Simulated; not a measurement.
Reactions of `C[CH2][Al]([CH3])[F]`.

Isolated molecules relaxed with PBE0-D4/def2-TZVP; ΔE leaves out vibrations. CBS: MP2 limit from def2 TZ/QZ plus the TZ coupled-cluster correction, frozen cores. This one scheme is used for every species. Double bonds are as drawn, so ΔE can hold a change between cis and trans. Triplets are unrestricted, without spin–orbit coupling. Elements past krypton have def2 core potentials. For Br, Cd, Se outer-core shells are correlated without core-valence functions, which leaves a few kJ/mol of doubt a bond. Scalar relativity is left out up to krypton. One conformer a species, not always the lowest.

Order these by ΔE at CCSD(T)/CBS, lowest first. (Estimate.)
A. `C[CH2][Al]([CH3])[F]` + H₂O → `C[CH2][Al]([OH])[F]` + CH₄
B. `C[CH2][Al]([CH3])[F]` → `[CH3][Al]([CH3])[F]` + `[CH2]` (triplet)
C. `C[CH2][Al]([CH3])[F]` + `CC(C)[O][Cd][NH2]` → `CC(C)[O][Al]([CH3])[F]` + `C[CH2][Cd][NH2]`
D. `C[CH2][Al]([CH3])[F]` + `CSC(O)S` → `C[S][Al]([CH3])[F]` + `CCC(O)S`
E. `C[CH2][Al]([CH3])[F]` + SiH₄ → `C[CH2][Al]([F])[SiH3]` + CH₄
F. `C[CH2][Al]([CH3])[F]` + HBr → `C[CH2][Al]([F])[Br]` + CH₄
G. `C[CH2][Al]([CH3])[F]` + `C/N=C/[SeH]` → `C/N=C\[Se]C` + `[CH3][Al]([CH3])[F]`
H. `C[CH2][Al]([CH3])[F]` + H–F → `C[CH2][Al]([F])[F]` + CH₄

H (-191.8 kJ/mol), F (-173.8 kJ/mol), A (-144.6 kJ/mol), D (-136.5 kJ/mol), C (-112.9 kJ/mol), G (-28.6 kJ/mol), E (-7.9 kJ/mol), B (+417.0 kJ/mol).

Largest T1 diagnostic: 0.015, for `CC(C)[O][Cd][NH2]`.

Wall-clock times of runs on species here (2 to 17 atoms): PBE0-D4/def2-TZVP relaxation (20 runs), 0.76 s to 2.1 min each on 2 to 4 threads, plus one NVIDIA H100 GPU for 2 of the runs; PBE0-D4/def2-TZVP vibrational analysis (14 runs), 0.8 s to 3.3 min each on 2 to 4 threads, plus one NVIDIA H100 GPU for one of the runs. They ran on various AMD EPYC, Arm Neoverse and Intel Xeon processors (where recorded). Some hosts and some GPUs were shared, and the program was a development build.
